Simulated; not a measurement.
The same substitution along the group O, Se, Te.

Gas-phase electronic energies from the program, PBE0-D4/def2-TZVP geometries. CCSD(T)/CBS adds triple-zeta CCSD(T) − MP2 to the extrapolated MP2 energy (def2 sets, frozen cores). This one scheme is used for every species. Functionals use def2-TZVPP. B3LYP here is the variant with VWN-RPA as its local correlation; programs differ in this. def2 core potentials past Kr. For Se, Te outer-core shells are correlated without core-valence functions, which leaves a few kJ/mol of doubt a bond. Scalar relativity is left out up to krypton. One conformer a species, not always the lowest.

```tsv
reaction	CCSD(T)/CBS(def2) (kJ/mol)
`C=C(C)O` + HCl → `C=C(O)Cl` + CH₄	35
`C=C(C)[SeH]` + HCl → `C=C(Cl)[SeH]` + CH₄	30
`C=C(C)[TeH]` + HCl → `C=C(Cl)[TeH]` + CH₄	?
```

Problem. Fill in the missing values. (Best estimate.)

Solution. The program gave: `C=C(C)[TeH]` + HCl → `C=C(Cl)[TeH]` + CH₄: +27.5 kJ/mol.

Largest T1 diagnostic: 0.012, for `C=C(C)O`.

Wall times of runs on species here: CCSD(T)/def2-TZVPP single point (8 runs), 0.25 s to 2.2 min each. They ran on 2 to 4 threads of various Arm Neoverse and Intel Xeon processors (where recorded). Some shared hosts; development build.
